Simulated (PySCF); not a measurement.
The PySCF input:
```python
from pyscf import gto, scf

mol = gto.M(
    atom='''
I     2.30364663   -0.96409997    0.05148080
Ge    0.00000000    0.00000000    0.00000000
I    -1.98717143   -1.51324802   -0.01252948
I    -0.31647520    2.47734799   -0.03895132
''',
    basis='sto-3g',
    charge=1,
    verbose=3,
)

mf = scf.RHF(mol)
mf.kernel()
```

Estimate the total energy that HF/STO-3G run with PySCF returns for this input.

-22603.768302 Ha

What Mulliken (on the basis functions themselves) charges in atom order does HF/STO-3G give?

I1 0.17, Ge2 0.50, I3 0.17, I4 0.17

Give the nuclear repulsion energy at the level HF/STO-3G.

2108.6991 Eh
